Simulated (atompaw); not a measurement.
# Logarithmic derivatives: Ti, PAW (atompaw)

atompaw 4.2.0.5 input, output lines left out:

```
Ti 22
GGA-PBE scalarrelativistic loggrid 1500 logderivrange -5 5 251
4 4 3 0 0 0
4 0 1.5
4 1 0
3 2 2.5
0 0 0
c
c
c
v
c
v
v
v
2
3.00 2.25 2.40 2.05
y
0.3
n
n
y
0.9
n
custom rrkj vanderbiltortho sinc
bessel
3.00
3.00
1.30
1.70
3.00
3.00
```

The phase is arctan(r·u′/u) with u = r·R(r), unwrapped; energies in Ry, scanned from -5 to 5 Ry. A pole is an energy at which the radial function vanishes at the test radius. The pseudo phase is shifted by a multiple of π to meet the all-electron one at the reference energy, and phase errors are pseudo minus all-electron; the curves can meet again beyond the range given. Levels narrower than the energy grid can be missing from the lists of poles.

| channel | radius (bohr) | reference energy (Ry) | poles, all-electron | poles, pseudo | unbroken range about the reference energy with phases within 0.05 rad | phase error 1 Ry above the reference energy (rad) |
| --- | --- | --- | --- | --- | --- | --- |
| s | 3.02 | -0.30 | -4.46, 1.27 | 1.27, 3.80 | -4.4 to 2.6 | -0.000 |
| p | 3.02 | -0.09 | -2.69, 2.04 | -2.69, 2.06 | below 4.0 | +0.001 |
| d | 3.02 | -0.21 | -0.04, 3.33 | -0.03, 4.44 | below 1.4 | +0.001 |

Phases in the d channel:

```
E (Ry)  all-electron  pseudo
 -5.00         1.424   1.429
 -4.76         1.420   1.426
 -4.52         1.416   1.422
 -4.28         1.412   1.418
 -4.04         1.407   1.413
 -3.80         1.402   1.409
 -3.56         1.397   1.403
 -3.32         1.391   1.397
 -3.08         1.384   1.391
 -2.84         1.376   1.383
 -2.60         1.367   1.375
 -2.36         1.357   1.365
 -2.12         1.346   1.353
 -1.88         1.332   1.340
 -1.64         1.314   1.323
 -1.40         1.292   1.300
 -1.16         1.261   1.270
 -0.92         1.215   1.224
 -0.68         1.129   1.139
 -0.44         0.865   0.876
 -0.20        -1.026  -1.026
  0.04        -1.658  -1.654
  0.28        -1.814  -1.810
  0.52        -1.930  -1.927
  0.76        -2.073  -2.073
  1.00        -2.313  -2.312
  1.24        -2.797  -2.777
  1.48        -3.558  -3.489
  1.72        -4.084  -4.006
  1.96        -4.336  -4.266
  2.20        -4.470  -4.405
  2.44        -4.553  -4.490
  2.68        -4.611  -4.546
  2.92        -4.655  -4.588
  3.16        -4.690  -4.619
  3.40        -4.721  -4.643
  3.64        -4.749  -4.664
  3.88        -4.777  -4.681
  4.12        -4.806  -4.696
  4.36        -4.837  -4.708
  4.60        -4.875  -4.720
  4.84        -4.924  -4.731
```

Run time: the atompaw run behind this took 5.8 s of wall time on one thread (processor not recorded).
